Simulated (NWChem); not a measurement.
System: AlNH$_{6}$; SMILES of its parts N.[AlH3]

Here is an NWChem input.

```
start job
memory heap 200 mb stack 900 mb global 1100 mb
geometry units angstroms noautosym nocenter noautoz
  Al     0.000000     0.000000    -0.811390
  H      1.119960     1.119960    -1.069760
  H      0.409934    -1.529894    -1.069760
  H     -1.529894     0.409934    -1.069760
  N      0.000000     0.000000     1.278369
  H     -0.672614    -0.672614     1.647618
  H     -0.246194     0.918808     1.647618
  H      0.918808    -0.246194     1.647618
end
basis spherical
  Al library def2-svpd
  H library def2-svpd
  N library def2-svpd
end
dft
  xc xpbe96 cpbe96
  iterations 150
end
tddft
  cis
  nroots 6
  notriplet
end
task tddft energy
```

All runs use the structure optimised with B3LYP/6-31G* (spherical d).

Vertical excitations in the gas phase.

### Question
What results follow from this input? (PBE/def2-SVPD, TDA.) Quantities: basis functions; lowest excitation, singlet (eV); oscillator strength of that lowest state; lowest state with f > 0.02, singlet (eV); oscillator strength of that bright state; orbital gap (eV).

### Answer
```json
{
 "number_of_basis_functions": "92",
 "lowest excitation, singlet (eV)": "4.93",
 "oscillator_strength_of_that_lowest_state": "0.006",
 "lowest state with f > 0.02, singlet (eV)": "6.75",
 "oscillator_strength_of_that_bright_state": "0.028",
 "orbital gap (eV)": "4.90"
}
```
